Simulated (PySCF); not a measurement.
Geometry (Å), X unknown:
```csv
atom,x,y,z
X1,1.23,-0.89,-0.61
H2,1.60,-0.43,-2.22
H3,1.81,-2.06,0.49
C4,1.11,1.09,0.58
C5,1.86,1.95,1.03
X6,-1.21,0.87,0.63
H7,-1.79,2.04,-0.48
H8,-1.58,0.42,2.24
C9,-1.09,-1.11,-0.56
C10,-1.84,-1.96,-1.03
H11,2.52,2.71,1.42
H12,-2.49,-2.71,-1.44
```

Total charge 0, multiplicity 1, PBE0-D3(BJ)/def2-SVP geometry.

GIAO shieldings of the other atoms, PBE0, x2c-TZVPall-2c with free s on X and pcSseg-1 elsewhere, two-component X2C with screened spin–orbit coupling, gas phase (PySCF).

```json
{"atoms": "C4/C9", "spin-free (ppm)": "93.5", "with spin–orbit (ppm)": "94.5"}
{"atoms": "C5/C10", "spin-free (ppm)": "53.3", "with spin–orbit (ppm)": "53.6"}
{"atoms": "H2/H3/H7/H8", "spin-free (ppm)": "25.93", "with spin–orbit (ppm)": "23.78"}
{"atoms": "H11/H12", "spin-free (ppm)": "28.70", "with spin–orbit (ppm)": "28.78"}
```

The difference holds spin–orbit coupling.

What is X, and roughly what is its own shielding with spin–orbit coupling?

Results:

X is indium (In); σ = 3919 ppm at X1. The compound is (H2In-mu-CCH)2.

Of two timed runs behind this (inputs of 12 atoms), the shorter needed 2.2 min of wall time and the longer 7.5 min, on one thread of Arm Neoverse V1. The hosts were shared with other jobs.
